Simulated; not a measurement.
The gradient vanishes at this geometry of [IrH4]−.

```xyz
5

Ir    -0.0002    -0.0001    -0.0003
H      0.2309     0.4268     1.5569
H      1.5516    -0.3660    -0.3447
H     -1.0906     1.1549    -0.3716
H     -0.6917    -1.2155    -0.8404
```
Charge -1, spin multiplicity 3.

### Question
A frequency calculation with r2SCANh/def2-TZVPD with def2 ECPs, unrestricted follows. What does it show?

### Answer
Minimum. Harmonic wavenumbers (cm⁻¹): 402, 402, 626, 726, 733, 1780, 1780, 2050, 2058. At this level the state lies 14.8 kcal/mol above the end found at multiplicity 1. At this point <S²> = 2.01. Spin–orbit coupling is left out, which matters for heavy atoms.
